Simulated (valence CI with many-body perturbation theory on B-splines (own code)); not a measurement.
# Forbidden lines of Mc XLII

Method: configuration interaction combined with many-body perturbation theory (CI+MBPT): six valence electrons over a frozen Dirac-Fock core [Xe] 4f14, radial functions for each j: 7 s, 7 p, 8 d, 6 f, 4 g, 1 h, with the one-electron correlation potential Σ1, the two-electron term Σ2, the three-electron term Σ3, Breit, model QED; selected CI, second order for the rest, scaled by the run's own slope (own B-spline code, finite nucleus).

The last digits are not significant, and no measured levels were compared; by estimate large intervals hold to a few tenths of a per cent, small ones and those within an open d or f shell to about a per cent. Among the levels kept, up to 560 cm⁻¹ of a level comes from second order outside the variational space, and about a tenth of that is noise between levels of different J, which matters for small intervals. The list stops below the first excitations out of the core. Only levels of the ground parity were solved; by the run's estimate the other parity begins above the list, which can be wrong where configurations are misplaced. The start configuration was taken from a lighter ion of the sequence.

Lines 51 to 95 of 95 in falling wavelength, among levels below 1119100 cm⁻¹, chosen from the decays that carry over 1 % of a level's rate. Wavelengths and rates use the calculated energies. Electric multipoles are in the length gauge with retardation, E1 and E2 with the static RPA response of the core. M1 uses the relativistic operator with retardation. S is in atomic units (e²a₀⁴ for E2 and M2, e²a₀⁶ for E3), for M1 in squared Bohr magnetons. Weak lines are less certain than strong ones. Lines between different terms over intervals too small for the method are left out, as are lines whose strength nearly cancels. The highest levels of a list are the least certain.

Levels are named by their leading jj configuration (3d3/2^4 stands for four electrons in 3d with j = 3/2), which in mixed levels can hold well under half, so a name can repeat and another be missing. Letters in brackets count levels of one name in rising energy.

```csv
λ vac (Å),Upper,Lower,Type,A (s⁻¹),S (a.u.)
264.7,(5d3/2^3 5d5/2^3) J=6,(5d3/2^4 5d5/2^2) J=4,E2,3.97e+02,5.99e-03
264.0,(5d3/2^2 5d5/2^4) J=6,(5d3/2^3 5d5/2^3) J=6,M1,3.94e+05,3.50e+00
263.6,(5d3/2 5d5/2^5) J=1,(5d3/2^2 5d5/2^4) J=0 [a],M1,6.86e+05,1.40e+00
262.8,(5d3/2^2 5d5/2^4) J=4 [a],(5d3/2^3 5d5/2^3) J=4 [a],M1,1.31e+06,7.91e+00
262.1,(5d3/2^2 5d5/2^4) J=6,(5d3/2^3 5d5/2^3) J=5,M1,1.71e+05,1.48e+00
262.0,(5d3/2^2 5d5/2^4) J=4 [c],(5d3/2^3 5d5/2^3) J=3 [c],M1,3.87e+05,2.32e+00
261.9,(5d3/2^2 5d5/2^4) J=2 [b],(5d3/2^3 5d5/2^3) J=2 [a],M1,4.48e+05,1.49e+00
261.2,(5d3/2^2 5d5/2^4) J=4 [c],(5d3/2^3 5d5/2^3) J=4 [b],M1,2.89e+05,1.72e+00
259.9,(5d3/2^2 5d5/2^4) J=3 [a],(5d3/2^3 5d5/2^3) J=4 [a],M1,5.41e+05,2.47e+00
259.3,(5d3/2 5d5/2^5) J=1,(5d3/2^2 5d5/2^4) J=2 [a],M1,2.54e+06,4.93e+00
258.2,(5d3/2^2 5d5/2^4) J=3 [a],(5d3/2^3 5d5/2^3) J=3 [a],M1,6.38e+05,2.85e+00
253.9,(5d3/2^2 5d5/2^4) J=5,(5d3/2^3 5d5/2^3) J=4 [a],M1,5.60e+04,3.74e-01
253.3,(5d3/2^3 5d5/2^3) J=0,(5d3/2^4 5d5/2^2) J=2,E2,1.41e+04,1.32e-02
252.0,(5d3/2^3 5d5/2^3) J=3 [b],(5d3/2^4 5d5/2^2) J=4,M1,2.62e+05,1.09e+00
252.0,(5d3/2^3 5d5/2^3) J=3 [b],(5d3/2^4 5d5/2^2) J=4,E2,4.73e+03,3.01e-02
251.8,(5d3/2^2 5d5/2^4) J=4 [b],(5d3/2^3 5d5/2^3) J=5,M1,5.36e+05,2.85e+00
250.7,(5d3/2^2 5d5/2^4) J=1,(5d3/2^3 5d5/2^3) J=1 [a],M1,4.85e+05,8.51e-01
244.7,(5d3/2^2 5d5/2^4) J=2 [c],(5d3/2^3 5d5/2^3) J=3 [b],M1,5.03e+04,1.36e-01
244.3,(5d3/2^2 5d5/2^4) J=3 [b],(5d3/2^3 5d5/2^3) J=4 [a],M1,7.90e+04,2.99e-01
243.5,(5d3/2^3 5d5/2^3) J=1 [b],(5d3/2^4 5d5/2^2) J=2,M1,2.71e+04,4.35e-02
242.7,(5d3/2^2 5d5/2^4) J=2 [b],(5d3/2^3 5d5/2^3) J=1 [a],M1,1.99e+04,5.27e-02
241.8,(5d3/2^2 5d5/2^4) J=2 [c],(5d3/2^3 5d5/2^3) J=2 [a],M1,5.77e+04,1.51e-01
240.6,(5d3/2^3 5d5/2^3) J=4 [b],(5d3/2^4 5d5/2^2) J=2,E2,6.76e+02,4.38e-03
240.1,(5d3/2^3 5d5/2^3) J=2 [b],(5d3/2^4 5d5/2^2) J=2,M1,7.19e+04,1.84e-01
239.9,(5d3/2^3 5d5/2^3) J=3 [c],(5d3/2^4 5d5/2^2) J=2,M1,1.18e+05,4.21e-01
237.1,(5d3/2^2 5d5/2^4) J=4 [c],(5d3/2^3 5d5/2^3) J=3 [b],M1,1.26e+04,5.61e-02
237.0,(5d3/2^2 5d5/2^4) J=2 [d],(5d3/2^3 5d5/2^3) J=3 [c],M1,2.04e+05,5.02e-01
236.9,(5d3/2^2 5d5/2^4) J=2 [d],(5d3/2^3 5d5/2^3) J=2 [b],M1,4.19e+04,1.03e-01
236.3,(5d3/2^2 5d5/2^4) J=4 [b],(5d3/2^3 5d5/2^3) J=3 [a],M1,6.77e+04,2.98e-01
235.4,(5d3/2^2 5d5/2^4) J=2 [b],(5d3/2^3 5d5/2^3) J=3 [a],M1,1.13e+05,2.74e-01
233.6,(5d3/2^2 5d5/2^4) J=2 [d],(5d3/2^3 5d5/2^3) J=1 [b],M1,2.22e+05,5.25e-01
229.5,(5d3/2^3 5d5/2^3) J=4 [b],(5d3/2^4 5d5/2^2) J=4,M1,1.51e+04,6.11e-02
229.5,(5d3/2^3 5d5/2^3) J=4 [b],(5d3/2^4 5d5/2^2) J=4,E2,3.25e+03,1.67e-02
229.0,(5d3/2^3 5d5/2^3) J=2 [b],(5d3/2^4 5d5/2^2) J=4,E2,6.14e+03,1.73e-02
228.9,(5d3/2^3 5d5/2^3) J=3 [c],(5d3/2^4 5d5/2^2) J=4,M1,1.02e+05,3.17e-01
219.1,(5d3/2^2 5d5/2^4) J=2 [c],(5d3/2^3 5d5/2^3) J=3 [a],M1,1.09e+05,2.12e-01
216.4,(5d3/2^2 5d5/2^4) J=2 [d],(5d3/2^3 5d5/2^3) J=3 [b],M1,1.52e+05,2.85e-01
214.2,(5d3/2^2 5d5/2^4) J=2 [d],(5d3/2^3 5d5/2^3) J=2 [a],M1,5.11e+04,9.31e-02
214.1,(5d3/2^2 5d5/2^4) J=4 [c],(5d3/2^3 5d5/2^3) J=4 [a],M1,9.54e+04,3.13e-01
213.0,(5d3/2^2 5d5/2^4) J=4 [c],(5d3/2^3 5d5/2^3) J=3 [a],M1,6.19e+04,2.00e-01
212.9,(5d3/2^2 5d5/2^4) J=0 [b],(5d3/2^3 5d5/2^3) J=2 [b],E2,1.52e+04,5.94e-03
210.3,(5d3/2^2 5d5/2^4) J=0 [b],(5d3/2^3 5d5/2^3) J=1 [b],M1,9.12e+05,3.14e-01
201.2,(5d3/2^2 5d5/2^4) J=2 [d],(5d3/2^3 5d5/2^3) J=1 [a],M1,3.81e+04,5.75e-02
196.1,(5d3/2^2 5d5/2^4) J=2 [d],(5d3/2^3 5d5/2^3) J=3 [a],M1,8.58e+03,1.20e-02
183.6,(5d3/2^2 5d5/2^4) J=0 [b],(5d3/2^3 5d5/2^3) J=1 [a],M1,2.08e+04,4.77e-03
```

Run time: the run behind this took 38 min on one thread of Intel Xeon at 2.3 GHz. The host was shared, so the time is rough.
